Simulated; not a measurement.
The numbers below are computed, except where a source is named.
Effect of the nuclear size on the francium ion Fr3+, [Hg] 6p4. Level of theory: Dirac Kohn-Sham, LDA (Slater exchange, Perdew-Wang correlation), spin-unpolarised, spherical densities, finite nucleus; open shells fill j = l - 1/2 first; Fermi nuclear charge, rms radius 5.6951 fm (a radial shooting solver on a logarithmic mesh with Libxc functionals). The rms radius is varied about that value; shifts are against it.

| rms radius (fm) | total energy shift (eV) | density at nucleus (e/bohr^3) | 1s1/2 shift (meV) | 2s1/2 shift (meV) | 5p1/2 shift (meV) | 6s1/2 shift (meV) | 6p1/2 shift (meV) | 6p3/2 shift (meV) | 7s1/2 (empty) shift (meV) |
|---|---|---|---|---|---|---|---|---|---|
| 5.0117 | -49.9 | 4.336e+06 | -19600 | -3130 | -0.092 | -7.52 | 0.385 | 0.886 | -1.77 |
| 5.3249 | -27.4 | 4.208e+06 | -10800 | -1720 | -0.052 | -4.13 | 0.211 | 0.487 | -0.972 |
| 5.6951 | 0 | 4.069e+06 | 0.000 | 0.000 | 0.000 | 0.000 | 0.000 | 0.000 | 0.000 |
| 5.94 | 18.7 | 3.985e+06 | 7330 | 1170 | 0.038 | 2.81 | -0.143 | -0.331 | 0.661 |
| 7.0961 | 112 | 3.647e+06 | 44000 | 7020 | 0.252 | 16.8 | -0.856 | -1.99 | 3.96 |

Slopes of the eigenvalues against <r^2> in GHz/fm^2, as finite differences over the two radii next to the reference (eigenvalue slopes, not the field-shift constants of lines): 1s1/2 632000, 2s1/2 101000, 5p1/2 3.13, 6s1/2 242, 6p1/2 -12.4, 6p3/2 -28.5, 7s1/2 (empty) 57.0.

Cost: 5 timed runs behind this needed 0.19 s of wall time each, on one thread (processor not recorded).
